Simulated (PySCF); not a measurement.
CH8FGePSi

CH8FGePSi is a small molecule, neutral, singlet. The structure, one conformer, was relaxed in the gas phase by PBE0-D3(BJ)/def2-SVP. No frequency run checks that it is a minimum.

SMILES: [CH3][GeH]([F])[PH][SiH3]

```xyz
13

Ge   -0.689   -0.004   -0.772
C    -2.396    0.625   -0.106
P     0.387   -1.389    0.734
Si    2.462   -0.528    0.407
F     0.314    1.420   -1.027
H    -0.764   -0.678   -2.154
H    -2.848    1.321   -0.827
H    -2.254    1.144    0.852
H    -3.078   -0.225    0.047
H     0.084   -0.564    1.862
H     2.809   -0.734   -1.030
H     2.574    0.912    0.771
H     3.408   -1.320    1.250
```
(Å; atoms numbered from 1)

Shieldings: GIAO PBE0/pcSseg-1. Shifts are against computed references at the same level: C TMS (σ 184.4 ppm), H TMS (σ 31.27 ppm), Si TMS (σ 352.0 ppm). Core levels by delta-SCF with SCAN, pcX-2 on the ionised atom and pcseg-1 elsewhere, spin-free X2C (2p3/2 is the spin-free 2p value less a third of a first-order spin-orbit splitting); from the vacuum level, for chosen atoms.

(1) Give the NMR and core-level values of the distinct atoms.

(2) By CAM-B3LYP/def2-SVPD (TDDFT singlets, Tamm-Dancoff triplets, ionisation by delta-SCF), where does absorption start, and what does vertical ionisation take?

## Answers

(1) 
```json
{"atoms": "Ge1", "bonded to": "1 C + 1 F + 1 P + 1 H", "σ (ppm)": "1210.1", "δ (ppm)": "-", "core level (eV)": "-"}
{"atoms": "C2", "bonded to": "1 Ge + 3 H", "σ (ppm)": "179.5", "δ (ppm)": "4.9", "core level (eV)": "1s 290.63"}
{"atoms": "P3", "bonded to": "1 Ge + 1 Si + 1 H", "σ (ppm)": "595.1", "δ (ppm)": "-", "core level (eV)": "2p3/2 135.95"}
{"atoms": "Si4", "bonded to": "1 P + 3 H", "σ (ppm)": "429.8", "δ (ppm)": "-77.8", "core level (eV)": "2p3/2 106.73"}
{"atoms": "F5", "bonded to": "1 Ge", "σ (ppm)": "388.5", "δ (ppm)": "-", "core level (eV)": "1s 690.70"}
{"atoms": "H6", "bonded to": "1 Ge", "σ (ppm)": "25.48", "δ (ppm)": "5.79", "core level (eV)": "-"}
{"atoms": "H7 H8 H9", "bonded to": "1 C", "σ (ppm)": "30.49", "δ (ppm)": "0.78", "core level (eV)": "-"}
{"atoms": "H10", "bonded to": "1 P", "σ (ppm)": "29.82", "δ (ppm)": "1.44", "core level (eV)": "-"}
{"atoms": "H11 H12 H13", "bonded to": "1 Si", "σ (ppm)": "27.06", "δ (ppm)": "4.21", "core level (eV)": "-"}
```

Values are those of this one static structure, with the three H of a rotating XH3 group averaged; atoms that internal rotation interchanges would show their mean in an NMR spectrum.

(2) The lowest singlet lies at 6.09 eV (f 0.014), the strongest of the first 6 at 7.21 eV (f 0.054), the lowest triplet at 5.44 eV; vertical ionisation takes 9.47 eV.

Shieldings and excitations lack spin-orbit coupling, which matters at and next to atoms heavier than Zn.

The 3 runs behind this took 3 min in all, one thread each of Intel Xeon Platinum 8259CL on a shared host, launched as `OMP_NUM_THREADS=1 python cluster_run.py task.json out`.
